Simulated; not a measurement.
A set of 12 reactions (hydrogenolysis), with CCSD(T)/CBS values in kJ/mol:

```json
{"reaction": "`CC(Cl)CCCl` + H₂ → `CCC(C)Cl` + HCl", "ΔE": "-79.1"}
{"reaction": "`F[CH]([SiH3])[AlH][SH]` + H₂ → `F[CH]([AlH2])[SiH3]` + H₂S", "ΔE": "109.2"}
{"reaction": "`CN/C=C/C=O` + H₂ → `C=CNC` + `C=O`", "ΔE": "13.4"}
{"reaction": "`CCC(C)N` + H₂ → `CC(C)N` + CH₄", "ΔE": "-69.8"}
{"reaction": "`C#C[SiH](F)OC` + H₂ → `C#C[SiH2]F` + CH₃OH", "ΔE": "100.9"}
{"reaction": "`C[CH2][In]([Cl])[CH](C)C` + H₂ → `C[CH2][InH][CH](C)C` + HCl", "ΔE": "139.4"}
{"reaction": "`[SiH3]B([SiH3])C=S` + H₂ → `[SiH3]B[SiH3]` + `C=S`", "ΔE": "42.7"}
{"reaction": "`N[C@H]1O[Si@@H]1[SiH3]` + H₂ → SiH₄ + `NC1O[SiH2]1`", "ΔE": "-17.4"}
{"reaction": "`CCC(C)(C)C(C)C` + H₂ → `CCC(C)C(C)C` + CH₄", "ΔE": "-63.7"}
{"reaction": "`C[O][Ge][Cl]` + H₂ → `[Cl][GeH]` + CH₃OH", "ΔE": "101.4"}
{"reaction": "`F[C]1=C[BH][AlH]1` + H₂ → `[BH]1C=[CH][AlH]1` + H–F", "ΔE": "-70.2"}
{"reaction": "`C[O][GeH2][CH3]` + H₂ → `C[O][GeH3]` + CH₄", "ΔE": "-26.4"}
```

Program: an electronic-structure code. Geometries: PBE0-D4/def2-TZVP. ΔE: electronic, gas phase. CCSD(T)/CBS is the MP2 limit (def2-TZVPP, def2-QZVPP) plus CCSD(T) − MP2 in def2-TZVPP, frozen cores. This one scheme is used for every species. Functionals use def2-TZVPP. B3LYP here is the variant with VWN-RPA as its local correlation; programs differ in this. def2 core potentials past Kr. For Ge, In outer-core shells are correlated without core-valence functions, which leaves a few kJ/mol of doubt a bond. Scalar relativity is left out up to krypton. One conformer a species, not always the lowest. Close contacts that the SMILES don't draw, and that count in the energies: S···B 2.16 Å in `[SiH3]B([SiH3])C=S`.

(1) Give the mean, mean absolute and largest difference (level minus CCSD(T)/CBS, kJ/mol) for: PBE-D4, r2SCAN-D4, B3LYP-D4, ωB97M-V, PBE, PBE0, B3LYP, MP2/def2-TZVPP, SCS-MP2/def2-TZVPP, CCSD(T)/def2-TZVPP, MP2/def2-QZVPP, SCS-MP2/def2-QZVPP, HF/CBS(def2), MP2/CBS(def2). (Estimate.)

The largest T1 diagnostic in the set is 0.021, for `[SiH3]B([SiH3])C=S` (customary mark 0.02).

CCSD(T)/CBS is a level of theory with its own doubt, and the functionals carry their triple-zeta basis error, so these figures describe this set and don't rank the functionals.

Answers

(1) The program gave:
```csv
level,mean,mean absolute,largest
PBE-D4,7.6,10.6,34.0
r2SCAN-D4,7.4,9.2,25.8
B3LYP-D4,1.2,5.5,17.9
ωB97M-V,-0.8,3.8,13.7
PBE,1.5,10.9,21.8
PBE0,-3.8,9.4,-17.7
B3LYP,-8.5,12.3,-29.1
MP2/def2-TZVPP,4.7,5.7,16.6
SCS-MP2/def2-TZVPP,-2.2,2.9,-10.6
CCSD(T)/def2-TZVPP,-2.4,3.0,-8.9
MP2/def2-QZVPP,6.1,7.1,19.0
SCS-MP2/def2-QZVPP,-1.0,2.3,-8.8
HF/CBS(def2),-25.5,26.1,-73.8
MP2/CBS(def2),7.2,8.1,20.9
```

Wall-clock times of runs on species here (2 to 26 atoms): PBE-D4/def2-TZVPP single point (33 runs), 0.1 to 18 s each on 2 to 6 threads, plus one NVIDIA H100 GPU for 5 of the runs; B3LYP-D4/def2-TZVPP single point (33 runs), 0.1 to 22 s each on 2 to 6 threads, plus one NVIDIA H100 GPU for 5 of the runs; MP2/def2-QZVPP single point (22 runs), 5.5 to 44 s each on 2 to 6 threads, plus one NVIDIA H100 GPU for 5 of the runs; PBE0-D4/def2-TZVP vibrational analysis (27 runs), 0.15 s to 4.4 min each on 2 to 4 threads, plus one NVIDIA H100 GPU for one of the runs. They ran on various AMD EPYC, Arm Neoverse and Intel Xeon processors (where recorded). Some hosts and some GPUs were shared with other jobs. The program was a development build.
